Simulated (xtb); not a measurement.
xtb was given this input:
```
$ xtb mol.xyz --gfn 2 --chrg -1 --opt vtight --json

# file mol.xyz
8

C      0.75406517     0.05930209     0.03141105
C     -0.76043801    -0.06411568    -0.05836234
O     -1.47133317     0.81433894    -0.71061670
H      1.21203041    -0.71204062     0.60684353
H      1.20289909     0.09534613    -0.95064545
H      1.05812659     1.01239176     0.55890420
H     -1.03391757    -0.17222861     1.02210997
H     -0.94670280    -1.15204054    -0.51619176
```

Task: Estimate the total energy at the end of the optimisation that GFN2-xTB (xtb 6.7.1) returns for this input.

Result: -11.0394 Eh

Task: What is the computed HOMO-LUMO gap (GFN2-xTB)?

Result: 10.53 eV
